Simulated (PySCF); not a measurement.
Highest harmonic wavenumber (cm⁻¹) of eight silicon and germanium compounds: PBE-D3(BJ) beside PBE0-D3(BJ), computed with PySCF for isolated molecules in the bases named; differences from unrounded values. The eight are the first of their class met in an unordered collection, after screening for sound electronic states; none was chosen by its value. Each level has its own optimised geometry.

```tsv
molecule	basis	PBE0-D3(BJ)	PBE-D3(BJ)	difference
CH7ClO2Si2, SMILES C[Si@@H](O)[Si@H](O)Cl	def2-SVP	3923	3758	-165
Ge(H)2(Cl)(Et) (C₂H₇ClGe), SMILES C[CH2][GeH2][Cl]	def2-SVP	3154	3064	-90
Si(H)(Br)(Me)(vinyl) (C3H7BrSi), SMILES C=C[SiH](C)Br	def2-SVP	3243	3147	-96
Ge(Cl)(OH)2(OMe) (CH5ClGeO3), SMILES [Cl][Ge]([O]C)([OH])[OH]	def2-SVP	3895	3714	-180
Ge(F)(Br)2(NH2) (Br₂FGeH₂N), SMILES [Br][Ge]([F])([NH2])[Br]	def2-SVP	3689	3540	-149
CH5NO2Si2, SMILES N#CO[SiH2][SiH2]O	def2-SVP	3922	3753	-169
CH6FNOSi2, SMILES N[Si@@H]1OC[Si@@H]1F	def2-SVP	3723	3597	-126
Si(CCH)(F)2(Me) (C₃H₄F₂Si), SMILES C#C[Si](C)(F)F	def2-SVP	3472	3388	-84
```

PBE-D3(BJ) lies below PBE0-D3(BJ) in 8 and above it in 0 of the eight; the mean signed difference is -132 and the largest -180 cm⁻¹.
